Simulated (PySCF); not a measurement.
## Ionisation energy of Cm⁶²⁺ by level of theory

Cm⁶²⁺ [Ar] 3d10 4s2 4p4 [4p1/2^2 4p3/2^2, M_J = 2] → Cm⁶³⁺ [Ar] 3d10 4s2 4p3 [4p1/2^2 4p3/2^1, M_J = 3/2], as a difference of total energies. All numbers are calculated (PySCF 2.14, the two-component X2C-1e Hamiltonian, in an even-tempered Gaussian basis (16 s from 11 bohr⁻², ratio 2.8; 14 p from 15 bohr⁻², ratio 2.8; 8 d from 26 bohr⁻², ratio 2.8; 4 f from 63 bohr⁻², ratio 3)). Correlated levels: [Ne] frozen; the 78 highest virtual spinors dropped. "Screened" scales the spin-orbit matrix elements by Boettger's factors to mimic the two-electron term; Breit and QED terms are absent.

| method | ionisation energy (eV) |
| --- | --- |
| GHF (spin-free) | 4324.0 |
| GMP2 (spin-free) | 4325.4 |
| GHF (screened spin-orbit) | 4232.4 |
| GMP2 (screened spin-orbit) | 4233.3 |

Breit and QED terms and the two-electron picture change are absent.

The spin-free rows relax to the high-spin LS determinant and lack the spin-orbit shift.

The labels give the starting determinants; with spin-orbit coupling the two ends relaxed to ⟨J²⟩ = 6.00, ⟨L²⟩ = 3.48, ⟨S²⟩ = 1.55 and ⟨J²⟩ = 3.75, ⟨L²⟩ = 2.77, ⟨S²⟩ = 1.61.

For comparison: 4239 ± 15 eV (theoretical estimate listed by NIST; NIST Atomic Spectra Database, ionization energies).
